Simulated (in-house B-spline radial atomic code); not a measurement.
Values are calculated unless marked as measured or tabulated.
the radium ion Ra⁺ at several levels of theory

Ground configuration [Rn] 7s1. All numbers come from an all-electron radial atomic-structure program (B-spline basis), all electrons, at the radial basis limit. Mean-field, RPA, GW and linear-response runs are scalar-relativistic (one-electron X2C), no spin-orbit coupling, without Breit or QED terms, open shells spin-polarised at highest spin; the many-body runs on Dirac-Hartree-Fock orbitals are four-component, and their energies hold both.

Without the two-electron picture change, the correlation of inner shells comes somewhat too large for so heavy an element.

RPA overbinds a lone outer s electron by self-correlation, and G0W0 tends to as well.

**Ionisation energy.** The reference is 10.147 eV (NIST, measured).

```json
{"method": "minus the highest LDA VWN5 level", "value (eV)": "8.16", "minus reference (eV)": "-1.99"}
{"method": "LDA VWN5, difference of total energies", "value (eV)": "10.46", "minus reference (eV)": "+0.31"}
{"method": "minus the highest PBE level", "value (eV)": "7.95", "minus reference (eV)": "-2.20"}
{"method": "PBE, difference of total energies", "value (eV)": "10.26", "minus reference (eV)": "+0.11"}
{"method": "G0W0 on PBE", "value (eV)": "10.56", "minus reference (eV)": "+0.41"}
{"method": "exact exchange + RPA on PBE", "value (eV)": "10.60", "minus reference (eV)": "+0.46"}
{"method": "exact exchange + RPA + SOSEX on PBE", "value (eV)": "10.07", "minus reference (eV)": "-0.07"}
{"method": "minus the highest r2SCAN level", "value (eV)": "8.03", "minus reference (eV)": "-2.12"}
{"method": "r2SCAN, difference of total energies", "value (eV)": "9.94", "minus reference (eV)": "-0.21"}
{"method": "minus the highest PBE0 level", "value (eV)": "8.45", "minus reference (eV)": "-1.69"}
{"method": "PBE0, difference of total energies", "value (eV)": "10.13", "minus reference (eV)": "-0.02"}
{"method": "G0W0 on PBE0", "value (eV)": "10.52", "minus reference (eV)": "+0.37"}
{"method": "minus the highest B3LYP (VWN-RPA) level", "value (eV)": "8.41", "minus reference (eV)": "-1.74"}
{"method": "B3LYP (VWN-RPA), difference of total energies", "value (eV)": "10.31", "minus reference (eV)": "+0.16"}
{"method": "minus the highest CAM-B3LYP level", "value (eV)": "9.32", "minus reference (eV)": "-0.82"}
{"method": "minus the highest LC-wPBE level", "value (eV)": "10.05", "minus reference (eV)": "-0.10"}
{"method": "minus the highest Hartree-Fock level", "value (eV)": "9.49", "minus reference (eV)": "-0.66"}
{"method": "Hartree-Fock, difference of total energies", "value (eV)": "9.44", "minus reference (eV)": "-0.71"}
{"method": "G0W0 on Hartree-Fock", "value (eV)": "10.36", "minus reference (eV)": "+0.22"}
{"method": "MP2, difference of total energies", "value (eV)": "10.22", "minus reference (eV)": "+0.08"}
{"method": "Brueckner orbital with screened correlation (7s1/2)", "value (eV)": "10.19", "minus reference (eV)": "+0.04"}
```

**Question.** Which methods come closest, and which lies farthest off?

**Answer.** Closest: PBE0, difference of total energies (-0.02 eV) and Brueckner orbital with screened correlation (7s1/2) (+0.04 eV). Farthest: minus the highest PBE level (-2.20 eV). The PBE level misses by -2.2 eV while the PBE energy difference misses by +0.11 eV: the semilocal potential lacks the −1/r tail and the energy is convex in the electron number, but total energies at whole numbers are far better.

Run times on one thread of shared hosts: mean field, RPA, SOSEX and G0W0 on PBE, for the atom and its ion, 27 s (Arm Neoverse N1); Brueckner orbitals with all properties, 510 s (Arm Neoverse N1).
